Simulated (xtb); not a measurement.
xtb input (GFN2-xTB):

```bash
xtb mol.xyz --gfn 2 --ohess tight --chrg -1 --uhf 0
```
mol.xyz:
```
4

C     -1.02155867    -0.18125531    -0.18592659
C      0.23908051    -0.22495325    -0.05088425
O     -0.44733280     0.94085152     0.16707807
H      1.25632268    -0.58086658    -0.01848656
```

Output:

```
           -------------------------------------------------
          |                Calculation Setup                |
           -------------------------------------------------

           -------------------------------------------------
          |                 G F N 2 - x T B                 |
           -------------------------------------------------

        Reference                      10.1021/acs.jctc.8b01176
      * Hamiltonian:
        H0-scaling (s, p, d)           1.850000    2.230000    2.230000
        zeta-weighting                 0.500000
      * Dispersion:
        s8                             2.700000
        a1                             0.520000
        a2                             5.000000
        s9                             5.000000
      * Repulsion:
        kExp                           1.500000    1.000000
        rExp                           1.000000
      * Coulomb:
        alpha                          2.000000
        third order                    shell-resolved
        anisotropic                    true
        a3                             3.000000
        a5                             4.000000
        cn-shift                       1.200000
        cn-exp                         4.000000
        max-rad                        5.000000

          ...................................................
          :                      SETUP                      :
          :.................................................:
          :  # basis functions                  13          :
          :  # atomic orbitals                  13          :
          :  # shells                            7          :
          :  # electrons                        16          :
          :  max. iterations                   250          :
          :  Hamiltonian                  GFN2-xTB          :
          :  restarted?                      false          :
          :  GBSA solvation                  false          :
          :  PC potential                    false          :
          :  electronic temp.          300.0000000     K    :
          :  accuracy                    1.0000000          :
          :  -> integral cutoff          0.2500000E+02      :
          :  -> integral neglect         0.1000000E-07      :
          :  -> SCF convergence          0.1000000E-05 Eh   :
          :  -> wf. convergence          0.1000000E-03 e    :
          :  Broyden damping             0.4000000          :
          :  net charge                         -1          :
          :  unpaired electrons                  0          :
          ...................................................

 iter      E             dE          RMSdq      gap      omega  full diag
   1     -8.9118576 -0.891186E+01  0.922E+00    3.66       0.0  T
   2     -8.9167988 -0.494115E-02  0.569E+00    3.66       1.0  T
   3     -8.8767798  0.400189E-01  0.444E+00    3.20       1.0  T
   4     -8.9316755 -0.548956E-01  0.653E-01    3.36       1.0  T
   5     -8.9319011 -0.225631E-03  0.217E-01    3.41       1.0  T
   6     -8.9319289 -0.277910E-04  0.790E-02    3.43       1.0  T
[...]
 q only:        0.710      -0.911      -0.111
   full:        1.408      -0.842      -0.010       4.170
molecular quadrupole (traceless):
                xx          xy          yy          xz          yz          zz
 q only:       -0.810       0.688      -1.587      -0.275      -0.950       2.397
  q+dip:       -0.292      -0.194      -2.621      -0.560      -1.498       2.913
   full:       -1.781      -0.202      -1.463      -0.773      -1.280       3.244

           -------------------------------------------------
          |                Geometry Summary                 |
           -------------------------------------------------

      molecular mass/u    :       41.0288175
   center of mass at/Å    :       -0.3464574       0.2320183      -0.0017378
  moments of inertia/u·Å² :        0.1174955E+02   0.2129294E+02   0.3304249E+02
rotational constants/cm⁻¹ :        0.1434747E+01   0.7917006E+00   0.5101805E+00

 * 2 selected distances

     #   Z          #   Z                                           value/Å
     1   6 C        2   6 C                                       1.2982471 (max)
     2   6 C        4   1 H                                       1.0927429 (min)

 * 2 distinct bonds (by element types)

   Z      Z             #   av. dist./Å        max./Å        min./Å
   1 H    6 C           1     1.0927429     1.0927429     1.0927429
   6 C    6 C           1     1.2982471     1.2982471     1.2982471

           -------------------------------------------------
          |               Frequency Printout                |
           -------------------------------------------------
 projected vibrational frequencies (cm⁻¹)
eigval :       -0.00    -0.00    -0.00    -0.00     0.00     0.00
eigval :      344.35   711.86  1011.61  1135.43  1701.16  2813.64
 reduced masses (amu)
   1: 10.05   2: 11.88   3: 14.81   4: 12.20   5: 13.25   6: 13.77   7: 12.99   8:  4.15
   9:  4.82  10: 11.74  11: 11.48  12:  1.96
 IR intensities (km·mol⁻¹)
   1: 12.16   2: 18.53   3: 17.57   4: 10.23   5: 21.82   6: 13.81   7:  1.37   8:  0.01
   9:  5.41  10:128.25  11:  7.72  12:448.91
 Raman intensities (Ä⁴*amu⁻¹)
   1:  0.00   2:  0.00   3:  0.00   4:  0.00   5:  0.00   6:  0.00   7:  0.00   8:  0.00
   9:  0.00  10:  0.00  11:  0.00  12:  0.00
 output can be read by thermo (or use thermo option).
 writing <g98.out> molden fake output.
 recommended (thermochemical) frequency scaling factor: 1.0
           -------------------------------------------------
          |             Thermodynamic Functions             |
           -------------------------------------------------

cs  symmetry found (for desy threshold:  0.10E+00) used in thermo

          ...................................................
          :                      SETUP                      :
          :.................................................:
          :  # frequencies                           6      :
          :  # imaginary freq.                       0      :
          :  linear?                             false      :
          :  only rotor calc.                    false      :
          :  symmetry                               cs      :
          :  rotational number                       1      :
          :  scaling factor                  1.0000000      :
          :  rotor cutoff                   50.0000000 cm⁻¹ :
          :  imag. cutoff                  -20.0000000 cm⁻¹ :
          :.................................................:

    mode    ω/cm⁻¹     T·S(HO)/kcal·mol⁻¹    T·S(FR)/kcal·mol⁻¹   T·S(vib)
Note: The following floating-point exceptions are signalling: IEEE_DENORMAL
normal termination of xtb
   ------------------------------------------------------------------------
   ------------------------------------------------------------------------

   temp. (K)  partition function   enthalpy   heat capacity  entropy
                                   cal/mol     cal/K/mol   cal/K/mol   J/K/mol
 298.15  VIB   1.29                  335.469      3.046      1.633
         ROT  0.695E+04              888.752      2.981     20.560
         INT  0.897E+04             1224.221      6.027     22.193
         TR   0.254E+27             1481.254      4.968     37.046
         TOT                        2705.4748    10.9949    59.2383   247.8529

       T/K    H(0)-H(T)+PV         H(T)/Eh          T*S/Eh         G(T)/Eh
   ------------------------------------------------------------------------
    298.15    0.431145E-02    0.218945E-01    0.281460E-01   -0.625154E-02
   ------------------------------------------------------------------------

         :::::::::::::::::::::::::::::::::::::::::::::::::::::
         ::                  THERMODYNAMIC                  ::
         :::::::::::::::::::::::::::::::::::::::::::::::::::::
         :: total free energy          -8.874993430371 Eh   ::
         ::.................................................::
         :: total energy               -8.868741892966 Eh   ::
         :: zero point energy           0.017583025980 Eh   ::
         :: G(RRHO) w/o ZPVE           -0.023834563385 Eh   ::
         :: G(RRHO) contrib.           -0.006251537405 Eh   ::
         :::::::::::::::::::::::::::::::::::::::::::::::::::::

optimized geometry written to: xtbopt.xyz

           -------------------------------------------------
          | TOTAL ENERGY               -8.868741892966 Eh   |
          | TOTAL ENTHALPY             -8.846847418474 Eh   |
          | TOTAL FREE ENERGY          -8.874993430371 Eh   |
          | GRADIENT NORM               0.000062590117 Eh/α |
          | HOMO-LUMO GAP               4.147168248366 eV   |
           -------------------------------------------------

------------------------------------------------------------------------
------------------------------------------------------------------------
 total:
 SCF:
 ANC optimizer:
 analytical hessian:
```
